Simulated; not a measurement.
Values are calculated unless marked as measured or tabulated.
All-electron atom: Rf4+ in [Hg] 5f14 6p5.75 6f0.25 (fractional occupations, a model configuration). Level of theory: Dirac Kohn-Sham, SOGGA, spin-unpolarised, spherical densities, finite nucleus; open shells fill j = l - 1/2 first; Fermi nuclear charge, rms radius 5.95 fm (estimated from 0.836 A^(1/3) + 0.57 fm) (a radial shooting solver on a logarithmic mesh with Libxc functionals).

Radial electron density D(r) = 4 pi r^2 rho(r):

```
   r/bohr * D(r) (the largest magnitude, 207, reaches the edge; | marks zero)
 0.002839 |                                *
  0.00391 |                                       *
 0.005384 |                                            *
 0.007474 |                                             *
  0.01029 |                                          *
  0.01417 |                                       *
  0.01952 |                                         *
  0.02688 |                                                  *
  0.03732 |                                                      *
  0.05139 |                                               *
  0.07077 |                                              *
  0.09746 |                                                      *
   0.1342 |                                            *
   0.1863 |                                    *
   0.2566 |                                        *
   0.3533 |                       *
   0.4866 |               *
   0.6701 |             *
   0.9228 |       *
    1.281 |   *
    1.764 |*
    2.429 *
    3.346 *
    4.607 *
    6.396 *
    8.808 *
```

D(r) has 5 maxima, at r = 0.00679, 0.0350, 0.0990, 0.239, 0.544 bohr, and minima at 0.0151, 0.0613, 0.173, 0.487 bohr, inside which lie 2.16, 10.69, 30.41, 63.84 electrons.

Time and hardware: the calculation behind this needed 0.19 s on one thread (processor not recorded).
